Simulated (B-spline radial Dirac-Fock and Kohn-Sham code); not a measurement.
# Rn 4f5/2: cross section and angular parameters

System: the Rn atom, configuration [Xe] 4f14 5d10 6s2 6p6; threshold 238.0 eV (tabulated edge). Model: Dirac-Hartree-Slater photoionisation with a Latter tail; cross sections with all multipoles, angular parameters from the dipole term and its interference with E2. Program: a radial B-spline solver.

| hν (eV) | σ (kb) | β | γ | δ |
| --- | --- | --- | --- | --- |
| 250 | 115 | 0.359 | -0.097 | -0.027 |
| 304 | 433 | 1.481 | 0.038 | 0.003 |
| 410 | 1810 | 0.314 | -0.013 | 0.007 |
| 440 | 1880 | 0.304 | -0.016 | 0.008 |
| 480 | 1860 | 0.330 | -0.019 | 0.010 |
| 845 | 802 | 0.722 | -0.012 | 0.032 |
| 891 | 713 | 0.756 | -0.006 | 0.035 |
| 1486.9 | 190 | 0.993 | 0.115 | 0.068 |
| 1640 | 143 | 1.020 | 0.156 | 0.075 |
| 1930 | 87.4 | 1.052 | 0.238 | 0.089 |
| 2000 | 78.3 | 1.056 | 0.258 | 0.092 |
| 2880 | 23.9 | 1.067 | 0.504 | 0.131 |
| 3190 | 16.8 | 1.059 | 0.585 | 0.143 |
| 5010 | 3.31 | 0.979 | 0.981 | 0.216 |
| 5414.7 | 2.47 | 0.960 | 1.053 | 0.232 |
| 5830 | 1.87 | 0.940 | 1.121 | 0.248 |
| 6000 | 1.67 | 0.932 | 1.148 | 0.254 |
| 7400 | 0.736 | 0.871 | 1.341 | 0.307 |
| 8080 | 0.519 | 0.844 | 1.421 | 0.332 |
| 8320 | ? | ? | ? | ? |
| 9251.7 | 0.300 | 0.802 | 1.542 | 0.374 |
| 10000 | 0.218 | 0.778 | 1.609 | 0.401 |
| 11000 | 0.147 | 0.747 | 1.691 | 0.435 |
| 12000 | 0.102 | 0.719 | 1.763 | 0.469 |
| 15000 | 0.0397 | 0.648 | 1.941 | 0.565 |

Question: Give the values at 8320 eV.

Answer: σ = 0.461 kb, β = 0.835, γ = 1.447, δ = 0.341.

Values without a named source are computed, but for edge energies of neutral atoms, which are taken from tables.
